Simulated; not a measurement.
All-electron atom: Ac III in [Rn] 7s1 (the NIST ground configuration). Method: scalar-relativistic Kohn-Sham, PBEsol, spin-unpolarised, spherical densities, finite nucleus; Fermi nuclear charge, rms radius 5.6697 fm; computed with a radial shooting solver on a logarithmic mesh with Libxc functionals.

Unscreened Slater integrals over Kohn-Sham orbitals (hartree). Empty in this configuration: 6d.

integral,value
"F0(7s,7s)",0.24392
"F0(7s,6p)",0.29321
"G1(7s,6p)",0.032668
"F0(7s,6s)",0.30130
"G0(7s,6s)",0.014841
"F0(7s,5d)",0.31586
"G2(7s,5d)",0.013739
"F0(7s,6d)",0.26819
"G2(7s,6d)",0.10054
"F0(6p,6p)",0.46359
"F2(6p,6p)",0.25424
"F0(6p,6s)",0.50445
"G1(6p,6s)",0.31704
"F0(6p,5d)",0.56450
"F2(6p,5d)",0.18960
"G1(6p,5d)",0.059414
"G3(6p,5d)",0.055732
"F0(6p,6d)",0.36209
"F2(6p,6d)",0.17164
"G1(6p,6d)",0.18238
"G3(6p,6d)",0.11517
"F0(6s,6s)",0.56442
"F0(6s,5d)",0.66370
"G2(6s,5d)",0.12006
"F0(6s,6d)",0.37711
"G2(6s,6d)",0.088472
"F0(5d,5d)",0.93627
"F2(5d,5d)",0.49644
"F4(5d,5d)",0.33710
"F0(5d,6d)",0.39910
"F2(5d,6d)",0.087313
"F4(5d,6d)",0.037166
"G0(5d,6d)",0.016118
"G2(5d,6d)",0.021004
"G4(5d,6d)",0.017885
"F0(6d,6d)",0.31208
"F2(6d,6d)",0.16751
"F4(6d,6d)",0.11232

Timing: the calculation behind this took 0.17 s (wall time) on one thread (processor not recorded).
